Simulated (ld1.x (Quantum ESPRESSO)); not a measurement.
Before and after: TM potential for thorium (Th)

```
Element                 : Th (Z = 90)
Generator               : ld1.x (Quantum ESPRESSO) 7.5
Type                    : norm-conserving Troullier–Martins (Kleinman–Bylander form)
Functional              : PBE
Relativity              : scalar-relativistic
Frozen core             : [Xe] 4f14 5d10 6s2
Valence charge          : 10
Reference configuration : 5f0 6p6 6d2 7s2 7p0
Partial waves           : 6p (bound): rc 2.15 bohr; 6d (bound): rc 3.90 bohr; 5f (bound, empty): rc 2.00 bohr; 7s (bound): rc 3.70 bohr
Local potential         : the s channel
Core correction         : a·sin(br)/r model core inside 1.70 bohr
```

Change: wave 6p (bound): rc 2.15 bohr becomes 6p (bound): rc 3.00 bohr.

Cutoffs: the cutoffs (Ry, on a coarse ladder) from which the occupation-weighted sum of valence levels, in a spherical-Bessel basis at the reference potential, stays within 10 and 1 mRy of its value at 400 Ry; they do not see the model core or the augmentation charge, which bear on the density cutoff. Errors are all-electron minus pseudo energies relative to the spin-unpolarised reference configuration.

Predict the effect on cutoff, ghosts and configuration errors.

The potential gets softer (35 Ry and 45 Ry → 12 Ry and 18 Ry); of the 7 tests that both files solve, the error grows in 0 and shrinks in 1 by more than 15 % and 0.3 meV (median size 49.1 → 34.2 meV); neither file shows a bound ghost. A larger radius leaves more room for a smooth pseudo-wave, so fewer plane waves are needed.

| quantity | base | changed |
| --- | --- | --- |
| cutoff, loose | 35 Ry | 12 Ry |
| cutoff, tight | 45 Ry | 18 Ry |
| loose cutoff by channel (10 mRy a level) | p 18 Ry, d 8 Ry, s 6 Ry | p 8 Ry, d 8 Ry, s 6 Ry |
| bound ghosts | none | none |
| error for 5f0 6p6 6d2 7s1 7p0, meV [ΔE 6.89 eV] | -6.5 | -6.5 |
| error for 5f0 6p6 6d2 7s0 7p0, meV [ΔE 19.07 eV] | -34 | -34 |
| error for 5f0 6p6 6d1 7s0 7p0, meV [ΔE 37.89 eV] | -29 | -28 |
| error for 5f1 6p6 6d1 7s1 7p0, meV [ΔE 6.63 eV] | -299 | -271 |
| error for 5f1 6p6 6d1 7s2 7p0, meV [ΔE 0.18 eV] | -217 | -189 |
| error for 5f0 6p6 6d0 7s0 7p0, meV [ΔE 65.04 eV] | -49 | -33 |
| error for 5f0 6p6 6d3 7s0 7p0, meV [ΔE 7.80 eV] | -59 | -57 |
| s: phases at 4.24 bohr within 0.05 rad from the reference energy up to (Ry; the scan ends near 5) | 1.0 | 1.0 |
| p: phases at 4.24 bohr within 0.05 rad from the reference energy up to (Ry; the scan ends near 5) | -0.4 | -0.4 |
| d: phases at 4.24 bohr within 0.05 rad from the reference energy up to (Ry; the scan ends near 5) | 0.7 | 0.7 |
| f: phases at 4.24 bohr within 0.05 rad from the reference energy up to (Ry; the scan ends near 5) | 0.2 | 0.2 |

Base: The cutoffs count occupied waves only; the empty 5f level needs 70 Ry at the loose tolerance. Changed file: The cutoffs count occupied waves only; the empty 5f level needs 70 Ry at the loose tolerance.

Run times: of two timed runs behind this, the shorter took 1.8 s of wall time and the longer 1.9 s, on one thread (processor not recorded).
